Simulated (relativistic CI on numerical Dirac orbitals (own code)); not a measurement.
## Inner-shell lines of I31+

Computed by Dirac-Coulomb-Breit CI, orbitals from a KLI potential per configuration, model QED, valence Slater integrals scaled by 0.85 (own radial code, finite nucleus).

Configuration list (outside the closed core 2s2 2p6 3s2 3p6): 1s2 3d4, 1s 3d4 4p. Levels of other configurations are missing.

The table holds the strongest lines. The upper levels have an inner-shell vacancy. Auger decay, open to those above the ionisation limit, is not computed, and radiative decays to configurations outside the model are missing too. Absolute energies can be off by a few tenths of a per cent, and at this charge the scaling can make term splittings too narrow, so close lines can change order. LS names give the leading component, which can be well under half, for lower levels too. Brackets number the levels in order of energy.

```tsv
λ (Å)	Upper	Lower	A (s⁻¹)	gA (s⁻¹)
0.3694	1s 3d4 4p 3G°_5 [114]	1s2 3d4 3F_4 [4]	3.52e+14	3.87e+15
0.36939	1s 3d4 4p 5F°_5 [160]	1s2 3d4 3H_4 [7]	2.78e+14	3.06e+15
0.369387	1s 3d4 4p 3H°_5 [194]	1s2 3d4 3H_5 [10]	2.67e+14	2.93e+15
0.369385	1s 3d4 4p 3H°_6 [206]	1s2 3d4 3H_6 [11]	2.45e+14	3.18e+15
0.369385	1s 3d4 4p 3F°_4 [230]	1s2 3d4 3F_3 [15]	3.00e+14	2.70e+15
0.369384	1s 3d4 4p 3H°_4 [122]	1s2 3d4 3F_4 [4]	2.69e+14	2.42e+15
0.369384	1s 3d4 4p 3H°_4 [182]	1s2 3d4 3G_3 [8]	2.88e+14	2.59e+15
0.369384	1s 3d4 4p 3I°_7 [207]	1s2 3d4 3H_6 [11]	3.43e+14	5.14e+15
0.369383	1s 3d4 4p 3I°_6 [198]	1s2 3d4 3H_5 [10]	2.83e+14	3.68e+15
0.36938	1s 3d4 4p 3H°_5 [223]	1s2 3d4 3G_4 [13]	3.28e+14	3.61e+15
0.36938	1s 3d4 4p 3G°_5 [260]	1s2 3d4 3F_4 [16]	3.52e+14	3.87e+15
0.369371	1s 3d4 4p 3G°_5 [309]	1s2 3d4 3F_4 [22]	2.47e+14	2.72e+15
0.369369	1s 3d4 4p 3H°_6 [299]	1s2 3d4 1I_6 [20]	2.43e+14	3.16e+15
0.369368	1s 3d4 4p 1K°_7 [300]	1s2 3d4 1I_6 [20]	3.36e+14	5.04e+15
0.369366	1s 3d4 4p 1G°_4 [337]	1s2 3d4 1F_3 [26]	3.31e+14	2.98e+15
0.369362	1s 3d4 4p 3G°_5 [374]	1s2 3d4 3F_4 [32]	3.35e+14	3.69e+15
0.369361	1s 3d4 4p 1H°_5 [360]	1s2 3d4 1G_4 [28]	3.35e+14	3.69e+15
0.369353	1s 3d4 4p 1F°_3 [390]	1s2 3d4 1D_2 [33]	3.43e+14	2.40e+15
0.369347	1s 3d4 4p 3G°_5 [312]	1s2 3d4 1I_6 [20]	2.52e+14	2.77e+15
0.369347	1s 3d4 4p 1G°_4 [382]	1s2 3d4 3F_4 [32]	2.82e+14	2.54e+15
```

Timing: the calculation behind this took 0.58 s of wall time on one thread (processor not recorded).
